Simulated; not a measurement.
Computed with an electronic-structure code on PBE0-D4/def2-TZVP structures; ΔE is electronic, products minus reactants. CBS: MP2 limit from def2 TZ/QZ plus the TZ coupled-cluster correction, frozen cores. DFT in def2-TZVPP. B3LYP here is the variant with VWN-RPA as its local correlation; programs differ in this. Elements past krypton have def2 core potentials. For I, Sn outer-core shells are correlated without core-valence functions, which leaves a few kJ/mol of doubt a bond. One conformer a species, not always the lowest.

Reaction (formal exchange of groups at the Sn–Al bond): `[CH3][AlH][SnH2][SiH3]` + `ClCI` → `[SiH3][SnH2][CH2]Cl` + `[CH3][AlH][I]`

```tsv
level	ΔE (kJ/mol)	difference from CCSD(T)/CBS
r2SCAN-D4	-146.8	1.8
PBE0-D4	-141.7	6.9
B3LYP-D4	-142.3	6.3
ωB97M-V	-152.1	-3.5
B3LYP	-140.8	7.8
HF/def2-TZVPP	-164.9	-16.3
CCSD/def2-TZVPP	-150.9	-2.3
CCSD(T)/def2-TZVPP	-148.8	-0.2
SCS-MP2/def2-QZVPP	-152.6	-4.0
HF/CBS(def2)	-164.7	-16.1
CCSD(T)/CBS	-148.6	0
```

Largest T1 diagnostic among the species: 0.013.

From PBE to PBE0 (25 % exact exchange), in def2-TZVPP and without D4, ΔE moves by −9.7 kJ/mol. In def2-TZVPP, CCSD(T) changes the Hartree–Fock value by +16.2 kJ/mol (the triples alone add +2.1 kJ/mol) and MP2 changes it by +9.8 kJ/mol.

CCSD(T)/CBS has its own doubt, a few kJ/mol and more with outer-core shells, so smaller differences from it don't rank the levels.

Wall-clock times of runs on species here (5 to 13 atoms): PBE0-D4/def2-TZVPP single point (4 runs), 1.2 to 4.6 s each; B97M-V/def2-TZVPP single point (2 runs), 4.2 to 6.5 s each; MP2/def2-QZVPP single point (4 runs), 4.9 to 43 s each; CCSD(T)/def2-TZVPP single point (4 runs), 8 s to 5.9 min each. They ran on 2 to 4 threads of Arm Neoverse V1 or Arm Neoverse V2 (where recorded). Some hosts were shared, and the program was a development build.
